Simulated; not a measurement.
No II, 101 electrons, occupied as [Rn] 5f14 7s1. Calculated with a radial shooting solver on a logarithmic mesh with Libxc functionals: Dirac Kohn-Sham, LDA (Slater exchange, Perdew-Wang correlation), spin-unpolarised, spherical densities, point nucleus.

Unscreened Slater integrals over Kohn-Sham orbitals (cm^-1). Large and small components are both included. Empty in this configuration: 6d3/2.

integral          value
F0(7s1/2,7s1/2)   58781
F0(7s1/2,5f7/2)   74516
G3(7s1/2,5f7/2)  4126.9
F0(7s1/2,5f5/2)   74762
G3(7s1/2,5f5/2)  3745.9
F0(7s1/2,6p3/2)   71614
G1(7s1/2,6p3/2)   10145
F0(7s1/2,6d3/2)   62795
G2(7s1/2,6d3/2)   26701
F0(5f7/2,5f7/2)  186760
F2(5f7/2,5f7/2)   90853
F4(5f7/2,5f7/2)   58914
F6(5f7/2,5f7/2)   43142
F0(5f7/2,5f5/2)  190440
F2(5f7/2,5f5/2)   92858
F4(5f7/2,5f5/2)   60293
G2(5f7/2,5f5/2)   92676
G4(5f7/2,5f5/2)   60200
G6(5f7/2,5f5/2)   44119
F0(5f7/2,6p3/2)  138610
F2(5f7/2,6p3/2)   57133
G2(5f7/2,6p3/2)   35402
G4(5f7/2,6p3/2)   26052
F0(5f7/2,6d3/2)   90181
F2(5f7/2,6d3/2)   24678
G3(5f7/2,6d3/2)   10070
G5(5f7/2,6d3/2)  7413.5
F0(5f5/2,5f5/2)  194300
F2(5f5/2,5f5/2)   95075
F4(5f5/2,5f5/2)   61843
F0(5f5/2,6p3/2)  140030
F2(5f5/2,6p3/2)   56427
G2(5f5/2,6p3/2)   33373
G4(5f5/2,6p3/2)   24810
F0(5f5/2,6d3/2)   90600
F2(5f5/2,6d3/2)   23783
G1(5f5/2,6d3/2)   12569
G3(5f5/2,6d3/2)  9107.1
F0(6p3/2,6p3/2)  120040
F2(6p3/2,6p3/2)   65084
F0(6p3/2,6d3/2)   85200
F2(6p3/2,6d3/2)   37605
G1(6p3/2,6d3/2)   41576
G3(6p3/2,6d3/2)   25384
F0(6d3/2,6d3/2)   69696
F2(6d3/2,6d3/2)   35003

Cost: the calculation behind this took 0.24 s of wall time on one thread (processor not recorded).
